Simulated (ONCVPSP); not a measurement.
**La (Z = 57): ONCV pseudisation with PBE, fully relativistic reference atom.**

ONCVPSP 4.0.1 input, shortened (lines: element, Z, core and valence counts, functional; n l f; lmax; l rc ep ncon nbas qcut; lloc lpopt rc5 dvloc0; l nproj debl; icmod fcfact rcfact), PBE, fully relativistic:

```
  La 57.00    9    3        4      upf
    1    0    2.00
    2    0    2.00
    2    1    6.00
    3    0    2.00
    3    1    6.00
    3    2   10.00
    4    0    2.00
    4    1    6.00
    4    2   10.00
    5    0    2.00
    5    1    6.00
    5    2    1.00
    3
    0    2.65    0.00    4    8    5.80
    1    2.90    0.00    4    8    4.20
    2    2.65    0.00    4    8    3.40
    3    2.50    0.07    3    6    5.20
    4    3    1.75    0.00
    0    2    3.90
    1    2    1.80
    2    2    3.10
    3    2    0.80
    3    3.50    1.75
```

Open shells are filled in proportion to 2j + 1.

In the s channel the program set the typed energies aside and used -1.891, 0.050 Ha. In the p channel the program set the typed energies aside and used -1.254, 0.050 Ha (j = l + 1/2; the other j can differ). In the f channel the program set the typed energies aside and used -0.619, 0.181 Ha (j = l + 1/2; the other j can differ).

All-electron outer shells of the reference configuration (PBE, scalar-relativistic, ld1.x):

```tsv
shell	level (eV)	outermost node (bohr)	outermost maximum (bohr)
5p	-34.92	0.83	1.58
5d	-14.70	0.95	2.13
```

Question: Estimate the cutoffs (Ha) at which the residual kinetic energy of the hardest occupied pseudo-wave falls to 1 and 0.1 mHa per electron.

Answer: 9.1 Ha and 16 Ha. The cutoffs count occupied waves only; projector 1 of the f channel, the hardest unoccupied one, needs 25 Ha at the loose tolerance.

Question: What does a ghost test show?

Answer: No bound ghost flagged; GHOST(+) flagged for s at 102.3 eV.

Question: Tests: 5s2 5p6 5d1 6s2; 5s2 5p6 5d1 6s1; 5s2 5p6 5d0; 4f1 5s2 5p6 5d1. Which has the largest error in its energy relative to the reference configuration, and how large is it?

Answer: 4f1 5s2 5p6 5d1, with +1140 meV (all-electron minus pseudo) on -9.89 eV.

Timing: the ONCVPSP run behind this took 6.2 s of wall time on one thread (processor not recorded).
